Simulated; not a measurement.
All-electron atom: Pa4+ in [Rn] 7s1 (not the ground configuration). Method: Dirac Kohn-Sham, XLYP, spin-unpolarised, spherical densities, point nucleus; computed with a radial shooting solver on a logarithmic mesh with Libxc functionals.

X-ray form factor f0, the Fourier transform of the density (f0(0) = 87):

sin(theta)/lambda (1/angstrom)  f0 (electrons)
0.05                                    86.027
0.1                                     83.394
0.15                                    79.743
0.2                                     75.688
0.25                                    71.620
0.3                                     67.733
0.4                                     60.769
0.5                                     54.864
0.6                                     49.773
0.8                                     41.377
1                                       34.921
1.25                                    28.739
1.5                                     23.901
2                                       17.456

The run behind this took 0.22 s of wall time on one thread (processor not recorded).
